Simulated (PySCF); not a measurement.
ReCp(CO)2(AsH3), C7H8AsO2Re (singlet state).
Cartesian coordinates in Å at the PBE0-D3(BJ)/def2-SVP level; atoms count from 1:
```xyz
19
C7H8AsO2Re angstrom
Re     0.138    0.291   -0.347
C     -0.020    1.360    1.649
C      1.209    0.638    1.624
C      0.905   -0.761    1.578
C     -0.515   -0.886    1.556
C     -1.094    0.410    1.620
H     -0.124    2.441    1.724
H      2.205    1.074    1.671
H      1.624   -1.578    1.584
H     -1.069   -1.825    1.527
H     -2.157    0.639    1.656
C      1.708    0.466   -1.414
O      2.702    0.586   -1.997
C     -0.693    1.673   -1.363
O     -1.211    2.556   -1.906
As    -0.715   -1.375   -1.908
H     -2.188   -1.748   -1.898
H     -0.182   -2.797   -1.867
H     -0.586   -1.170   -3.403
```

NICS = −σ at a ghost point: NICS(0) at the centroid of the ring atoms, NICS(1) 1 Å to either side along the normal of their mean plane, zz for the tensor component along that normal. Level: GIAO PBE0/pcSseg-1 (def2-TZVP on Re) (PySCF, non-relativistic apart from core potentials, gas phase) on the PBE0-D3(BJ)/def2-SVP geometry, one conformer. Atoms past krypton carry core potentials. Spin–orbit coupling is left out although an atom past zinc is present.

Ring bond lengths (Å), with Mayer bond orders in brackets: C2–C3 1.425 (1.22), C3–C4 1.432 (1.18), C4–C5 1.426 (1.21), C5–C6 1.421 (1.23), C6–C2 1.434 (1.17).

**Question.** What do the NICS probes read (ppm)?

**Answer.** 
```tsv
ring	type	NICS(0)	NICS(1), two faces	NICS(1)zz, two faces	rms pucker (Å)	centre to ring atoms, mean (Å)
C2–C3–C4–C5–C6	5-membered carbocycle	-26.3	-50.2 / -12.4	-47.9 / -32.1	0.01	1.21
```

**Question.** What do they say, and how far can they be read as aromaticity?

**Answer.** 
- C2–C3–C4–C5–C6: mean NICS(1)zz -40.0 ppm, shielded. C2, C3, C4, C5, C6 have four or more neighbours; no verdict on aromaticity is drawn. The two faces differ by 15.8 ppm, so no symmetry operation interchanges them.

**Question.** At the first NICS(1) probe listed for ring C2–C3–C4–C5–C6, 1 Å off the ring, what do the in-plane components average?

**Answer.** The isotropic value is a third of the trace: (3 × -50.2 − (-47.9))/2 = -51.4 ppm.

**Question.** How shielded are the nuclei of the rings and their hydrogens (means over atoms taken as equivalent)?

**Answer.** 
| atoms | environment | σ isotropic (ppm) | principal values of the symmetric part, first atom (ppm) |
| --- | --- | --- | --- |
| C2 (×5) | carbon bonded to 2 C, Re and H | 100.0 | 52.2, 89.3, 162.3 |
| H7 (×5) | hydrogen on carbon | 26.55 | 20.5, 22.7, 36.0 |

**Question.** How do the values depend on the level or the medium?

**Answer.** 
```json
{"level": "PBE0/pcSseg-1 (def2-TZVP on Re), gas", "NICS(0), C2–C3–C4–C5–C6": "-26.3", "mean NICS(1)zz, C2–C3–C4–C5–C6": "-40.0"}
{"level": "wB97X-D/pcSseg-1 (def2-TZVP on Re), gas", "NICS(0), C2–C3–C4–C5–C6": "-26.3", "mean NICS(1)zz, C2–C3–C4–C5–C6": "-39.5"}
```

The geometry is the same throughout.

Wall-clock times with 19 atoms in the input: PBE0/pcSseg-1 Re:def2-TZVP NMR shielding, 1.9 min; wB97X-D/pcSseg-1 Re:def2-TZVP NMR shielding, 2 min. They ran on one thread of Arm Neoverse V1. This isn't a like-for-like benchmark. The machines were shared, so the times are rough.
